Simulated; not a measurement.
Reactions of C$_{5}$H$_{12}$O (`CC(C)(C)CO`).

Gas-phase electronic energies from the program, PBE0-D4/def2-TZVP geometries. CCSD(T)/CBS is the MP2 limit (def2-TZVPP, def2-QZVPP) plus CCSD(T) − MP2 in def2-TZVPP, frozen cores. This one scheme is used for every species. Open shells (•) are unrestricted, without spin–orbit coupling. For Ga outer-core shells are correlated without core-valence functions, which leaves a few kJ/mol of doubt a bond. Scalar relativity is left out up to krypton. One conformer a species, not always the lowest.

(1) Order these by ΔE at CCSD(T)/CBS, lowest first. (Estimate.)
A. `CC(C)(C)CO` + H₂S → `CC(C)(C)CS` + H₂O
B. `CC(C)(C)CO` → `CCCOCC`
C. `CC(C)(C)CO` → `[CH2]` (triplet) + `CC(C)CO`
D. `CC(C)(C)CO` → `C[C](C)C`• + `[CH2]O`•
E. `CC(C)(C)CO` + `NBO` → `OBNCO` + `CC(C)C`
F. `CC(C)(C)CO` → CH₃OH + `C=C(C)C`
G. `CC(C)(C)CO` + `O[SiH](O)O` → `CO[SiH](O)O` + `CC(C)CO`
H. `CC(C)(C)CO` + `[OH][Ga]([F])[Cl]` → `CC(C)(C)[O][Ga]([F])[Cl]` + CH₃OH

Largest T1 diagnostic: 0.016, for `[CH2]O`•.

Answers

(1) A (-9.5 kcal/mol), E (+6.3 kcal/mol), H (+8.8 kcal/mol), B (+11.6 kcal/mol), G (+16.2 kcal/mol), F (+26.4 kcal/mol), D (+90.3 kcal/mol), C (+106.5 kcal/mol).

Wall-clock times of runs on species here: PBE0-D4/def2-TZVP vibrational analysis (12 runs), 0.8 s to 2.6 min each. They ran on 2 to 4 threads of various AMD EPYC, Arm Neoverse and Intel Xeon processors (where recorded). Some shared hosts; development build.
